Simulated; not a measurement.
Gas-phase electronic energies from the program, PBE0-D4/def2-TZVP geometries. CCSD(T)/CBS is the MP2 limit (def2-TZVPP, def2-QZVPP) plus CCSD(T) − MP2 in def2-TZVPP, frozen cores. Double bonds are as drawn, so ΔE can hold a change between cis and trans. DFT in def2-TZVPP. B3LYP here is the variant with VWN-RPA as its local correlation; programs differ in this. HSE06 is defined as in plane-wave codes. For Ge outer-core shells are correlated without core-valence functions, which leaves a few kJ/mol of doubt a bond. Scalar relativity is left out up to krypton. Each species was taken in one conformer, which may not be the lowest.

`C[CH](C)[Ge][OH]` + `C/C=C/O` → `C/C=C\OC` + `C[CH2][Ge][OH]`  (substitution at a C–C bond)

| level | ΔE (kcal/mol) | difference from CCSD(T)/CBS |
| --- | --- | --- |
| r2SCAN-D4 | 9.0 | -1.3 |
| B97M-V | 8.6 | -1.7 |
| B3LYP-D4 | 8.1 | -2.2 |
| r2SCANh-D4 | 9.2 | -1.1 |
| HSE06-D4 | 9.6 | -0.7 |
| CAM-B3LYP-D4 | 7.9 | -2.4 |
| ωB97M-V | 9.3 | -1.0 |
| r2SCAN | 8.9 | -1.4 |
| B3LYP | 7.1 | -3.2 |
| r2SCANh | 9.0 | -1.3 |
| RPA@PBE/def2-TZVPP | 8.9 | -1.4 |
| HF/def2-SVP | 5.8 | -4.5 |
| MP2/def2-QZVPP | 11.4 | 1.1 |
| SCS-MP2/def2-QZVPP | 10.0 | -0.3 |
| HF/CBS(def2) | 6.0 | -4.3 |
| MP2/CBS(def2) | 11.6 | 1.3 |
| CCSD(T)/CBS | 10.3 | 0 |

Largest T1 diagnostic among the species: 0.014.

Leaving LDA and LC-ωPBE aside and taking each functional with its dispersion term where it has one, the values, not all of them listed here, spread over 2.2 kcal/mol, from CAM-B3LYP-D4 to PBE-QIDH. LDA lies +1.0 kcal/mol from PBE without D4. The D4 term adds +1.0 kcal/mol with B3LYP and +0.5 kcal/mol with PBE0; it sums over pairs of atoms, weighted by their polarisabilities, and B3LYP, whose exchange is more repulsive, gets the larger term. At CCSD(T), def2-SVP lies −1.1 kcal/mol from the extrapolated value and def2-TZVPP −0.6 kcal/mol.

CCSD(T)/CBS has its own doubt, a few kJ/mol and more with outer-core shells, so smaller differences from it don't rank the levels.

Wall-clock times of runs on species here (10 to 13 atoms): PBE0-D4/def2-TZVPP single point (4 runs), 0.9 to 4.8 s each; CAM-B3LYP-D4/def2-TZVPP single point (4 runs), 1.1 to 6 s each; B3LYP-D4/def2-TZVPP single point (4 runs), 1.6 to 8 s each; B97M-V/def2-TZVPP single point (4 runs), 2.5 to 15 s each; MP2/def2-QZVPP single point (4 runs), 8 to 56 s each; PBE0-D4/def2-TZVP vibrational analysis (4 runs), 59 s to 4.4 min each. They ran on 2 to 4 threads of various AMD EPYC, Arm Neoverse and Intel Xeon processors. The hosts were shared, and the program was a development build.
